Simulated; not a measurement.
Consider the isomerisation: `B[Se]CC` → `CCB[SeH]`.

Calculated with an electronic-structure code (gas phase, PBE0-D4/def2-TZVP geometries, no zero-point term in ΔE). CCSD(T)/CBS is the MP2 limit (def2-TZVPP, def2-QZVPP) plus CCSD(T) − MP2 in def2-TZVPP, frozen cores. Functionals use def2-TZVPP. B3LYP here is the variant with VWN-RPA as its local correlation; programs differ in this. For Se outer-core shells are correlated without core-valence functions, which leaves a few kJ/mol of doubt a bond. Scalar relativity is left out up to krypton. Each species was taken in one conformer, which may not be the lowest.

Q: Is it downhill or uphill in electronic energy at CCSD(T)/CBS, and by how much? (Best estimate.)

A: The calculation gave: Downhill: ΔE = -32.9 kJ/mol.

Q: What do these levels give: PBE-D4, PBE0-D4, B3LYP-D4, PBE, r2SCAN, SCS-MP2/def2-TZVPP, HF/def2-QZVPP, MP2/def2-QZVPP, SCS-MP2/def2-QZVPP, HF/CBS(def2), MP2/CBS(def2), CCSD/CBS(def2)? (Estimate.)

A: The calculation gave: PBE-D4 -34.4, PBE0-D4 -37.3, B3LYP-D4 -34.2, PBE -35.8, r2SCAN -37.0, SCS-MP2/def2-TZVPP -30.0, HF/def2-QZVPP -39.6, MP2/def2-QZVPP -30.5, SCS-MP2/def2-QZVPP -30.3, HF/CBS(def2) -39.6, MP2/CBS(def2) -30.6, CCSD/CBS(def2) -35.2 kJ/mol.

Largest T1 diagnostic among the species: 0.012.

In def2-TZVPP, CCSD(T) changes the Hartree–Fock value by +6.9 kJ/mol (the triples alone add +2.3 kJ/mol) and MP2 changes it by +9.2 kJ/mol.

Wall-clock times of runs on species here (11 atoms): PBE-D4/def2-TZVPP single point (2 runs), 2.2 to 2.5 s each; B3LYP-D4/def2-TZVPP single point (2 runs), 4 to 4.2 s each; MP2/def2-QZVPP single point (2 runs), 20 to 23 s each; CCSD(T)/def2-TZVPP single point (2 runs), 2.3 to 2.5 min each. They ran on 4 threads of Arm Neoverse V1 or Arm Neoverse V2. The hosts were shared, and the program was a development build.
